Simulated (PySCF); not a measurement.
A GIAO shielding run with PySCF (density fitting, non-relativistic, gas phase) on `C(OC(C#CC=C)=O)C(F)(F)F`, C7H5F3O2:

```
{"job": {"kind": "nmr", "xc": "PBE0", "basis": "pcSseg-1"}, "charge": 0, "multiplicity": 1}
C      4.218583     0.097756     0.535425
C      3.294476     0.554047     1.376428
C      1.921254     0.302667     1.216154
C      0.740554     0.089812     1.071720
C     -0.667909    -0.123298     0.973581
O     -1.473270     0.079356     1.840096
O     -0.986369    -0.618593    -0.256447
C     -2.352500    -0.830092    -0.514123
C     -2.883764     0.262155    -1.443663
F     -2.676530     1.488016    -0.958831
F     -2.316964     0.218780    -2.654174
F     -4.204710     0.126399    -1.629768
H      5.263911     0.306336     0.684038
H      3.955410    -0.499025    -0.321685
H      3.557269     1.151190     2.240306
H     -2.927722    -0.796258     0.421314
H     -2.468717    -1.797217    -1.010444
```

Hardware: 1 thread of an Arm Neoverse N1, shared host. The job also computes population analyses, field gradients.

Problem. How large is the calculation?

Solution. 90 electrons, 229 basis functions and 1184 auxiliary functions.

Problem. How long does it take?

Solution. 74 s of wall time, with 16 SCF cycles and 5 response iterations. Times on a shared host scatter by some tens of per cent.
